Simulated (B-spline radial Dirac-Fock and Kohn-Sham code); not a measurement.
# Compton profile of Lr⁵⁺

System: the Lr⁵⁺ ion, [Rn] 5f12.

Calculated with an atomic code on a B-spline grid, using the impulse approximation on relativistic Hartree-Fock (Dirac-Fock) wave functions, averaged over the configuration. pz is in atomic units of momentum; subshell profiles are per electron, for a selection of subshells; open shells are spread over both j values by their weights.

| pz | J total | J 5d3/2 | J 5d5/2 | J 6p1/2 | J 6p3/2 |
| --- | --- | --- | --- | --- | --- |
| 0 | 8.793 | 0.113 | 0.117 | 0.284 | 0.334 |
| 0.2 | 8.757 | 0.113 | 0.117 | 0.283 | 0.334 |
| 0.3 | 8.709 | 0.113 | 0.117 | 0.283 | 0.333 |
| 0.4 | 8.639 | 0.113 | 0.117 | 0.281 | 0.330 |
| 0.5 | 8.544 | 0.113 | 0.117 | 0.279 | 0.324 |
| 0.6 | 8.423 | 0.113 | 0.117 | 0.274 | 0.315 |
| 0.8 | 8.106 | 0.113 | 0.117 | 0.258 | 0.285 |
| 1 | 7.712 | 0.113 | 0.117 | 0.232 | 0.240 |
| 1.2 | 7.283 | 0.112 | 0.117 | 0.198 | 0.188 |
| 1.4 | 6.863 | 0.112 | 0.116 | 0.160 | 0.138 |
| 1.6 | 6.482 | 0.111 | 0.115 | 0.123 | 0.0944 |
| 1.8 | 6.152 | 0.109 | 0.113 | 0.0900 | 0.0621 |
| 2 | 5.867 | 0.107 | 0.110 | 0.0638 | 0.0406 |
| 2.5 | 5.269 | 0.0986 | 0.100 | 0.0272 | 0.0202 |
| 3 | 4.698 | 0.0854 | 0.0851 | 0.0179 | 0.0186 |
| 4 | 3.560 | 0.0532 | 0.0503 | 0.0163 | 0.0136 |
| 5 | 2.703 | 0.0265 | 0.0238 | 0.00995 | 0.00566 |
| 7 | 1.870 | 0.00659 | 0.00623 | 0.00226 | 0.00199 |
| 10 | 1.249 | 0.00514 | 0.00507 | 0.00167 | 0.00113 |
| 15 | 0.6452 | 0.00134 | 0.00113 | 0.000275 | 0.000224 |
| 20 | 0.3741 | 0.000427 | 0.000435 | 0.000203 | 0.000171 |
| 30 | 0.1545 | 0.000316 | 0.000298 | 5.04e-05 | 2.28e-05 |
| 40 | 0.07623 | 0.000123 | 0.000104 | 1.27e-05 | 1.57e-05 |
| 60 | 0.02568 | 1.41e-05 | 9.98e-06 | 9.79e-06 | 7.45e-06 |
| 100 | 0.006498 | < 1e-6 | < 1e-6 | 2.16e-06 | < 1e-6 |

J(0) = 8.793. The 6p3/2 subshell gives the largest part, 15 %.

Mean momentum ⟨p⟩ by subshell (a.u.): 1s1/2 142, 2s1/2 50.0, 2p1/2 64.2, 2p3/2 47.3, 3s1/2 24.1, 3p1/2 28.6, 3p3/2 23.6, 3d3/2 28.3, 3d5/2 27.0, 4s1/2 13.0, 4p1/2 14.7, 4p3/2 12.6, 4d3/2 14.3, 4d5/2 13.7, 4f5/2 15.2, 4f7/2 15.0, 5s1/2 6.80, 5p1/2 7.35, 5p3/2 6.37, 5d3/2 6.60, 5d5/2 6.32, 5f5/2 5.62, 5f7/2 5.48, 6s1/2 3.00, 6p1/2 3.11, 6p3/2 2.57.
